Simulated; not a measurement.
Mulliken charges of CH3FSZn, SMILES `[F][Zn][CH2]S` from B3LYP/def2-TZVPP (PBE0-D4/def2-TZVP geometry).

| atom | x (Å) | y (Å) | z (Å) | charge (e) |
| --- | --- | --- | --- | --- |
| F1 | 0.397 | -1.810 | 2.500 | -0.481 |
| Zn2 | -0.062 | -0.733 | 1.199 | 0.542 |
| C3 | -0.510 | 0.428 | -0.268 | -0.243 |
| S4 | 0.525 | 0.105 | -1.725 | -0.166 |
| H5 | -0.491 | 1.485 | -0.005 | 0.127 |
| H6 | -1.527 | 0.193 | -0.592 | 0.128 |
| H7 | 1.729 | 0.264 | -1.155 | 0.094 |

Q: By hand: the dipole of these point charges (1 e Å = 4.8032 D).

A: Σ q r = (-0.283, 0.590, -0.386) e Å, of length 0.760 e Å = 3.65 D.

Q: How does the dipole of the full density compare? (Estimate.)

A: Computed: (-0.179, 0.413, -0.163) e Å, 2.30 D; the point charges give 1.59 times that, at 11° from its direction.

Point charges leave out the atoms' own dipoles, such as those of lone pairs, and Mulliken's split depends on the basis, so the two needn't agree.

B3LYP here is the variant with VWN-RPA as its local correlation; programs differ in this.

Wall times of runs on this molecule (7 atoms): PBE0-D4/def2-TZVPP single point, 2.7 s; PBE0-D4/def2-TZVP relaxation, 19 s; PBE0-D4/def2-TZVP vibrational analysis, 78 s. They ran on 4 threads (processor not recorded). The program was a development build.
